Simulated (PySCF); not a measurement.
Geometry:
```tsv
atom	x (Å)	y (Å)	z (Å)
Ti1	-0.019	0.023	-0.005
O2	0.381	0.454	2.072
C3	-0.589	0.967	2.970
C4	1.619	0.165	2.704
H5	-1.504	1.142	2.399
H6	-0.218	1.905	3.415
H7	-0.785	0.233	3.769
H8	2.023	1.081	3.164
H9	1.469	-0.603	3.480
H10	2.303	-0.195	1.931
O11	-0.404	-0.421	-2.078
C12	-0.915	0.524	-3.003
C13	-0.128	-1.680	-2.671
H14	-1.077	1.459	-2.460
H15	-1.861	0.150	-3.428
H16	-0.185	0.687	-3.813
H17	-1.050	-2.096	-3.108
H18	0.632	-1.558	-3.461
H19	0.238	-2.341	-1.881
F20	1.770	0.032	-0.045
F21	-1.701	0.135	0.598
F22	-0.100	1.691	-0.650
F23	-0.042	-1.765	0.078
```

Single conformer, non-relativistic, no solvent model, one averaged value for each set of equivalent atoms. Shielding tensors at B3LYP/pcSseg-1 (pcSseg-2 on Ti) (GIAO); geometry from PBE0-D3(BJ)/def2-SVP; PySCF 2.14.

δ = σ(ref) − σ, references computed at the same level: 13C (σ = 179.24 ppm), 1H (σ = 31.38 ppm) against TMS; 49Ti (σ = -1001.30 ppm) vs TiCl4; 17O (σ = 334.04 ppm) against H2O; 19F (σ = 171.94 ppm) against CFCl3.

```
                                     atoms  nucleus  count  δ (ppm)
                                    O2/O11      17O      2     69.1
H5/H6/H7/H8/H9/H10/H14/H15/H16/H17/H18/H19       1H     12     3.97
                             C3/C4/C12/C13      13C      4        ?
                                       Ti1     49Ti      1        ?
                           F20/F21/F22/F23      19F      4    264.8
```

Task: Estimate the values marked ?.

Result: 
- C3/C4/C12/C13: 65.8 ppm, carbon bonded to O, 3 H
- Ti1: -1060 ppm, Ti bonded to 4 F, 2 O

Shifts are as computed, not scaled to solution data. Of 1313 compounds with measured shifts, 239 miss one by over three times the rms of a fit or turn the order of signals round; such compounds aren't used in these exercises. The averaged H atoms aren't alike in the static structure (σ from 26 to 28 ppm); the average presumes fast exchange among these sites. Unscaled 19F shifts against computed CFCl3 carry errors that often reach 10 to 50 ppm. Experimental scales use liquid or dissolved standards, which lie at an offset from isolated H2O (liquid H2O: subtract about 36 ppm).

Run time: the B3LYP/pcSseg-1 Ti:pcSseg-2 NMR shielding run behind this (23 atoms in its input) needed 78 s of wall time on 2 threads of Intel Xeon Platinum 8259CL, with a peak memory of 2.3 GiB. The host was shared with other jobs.
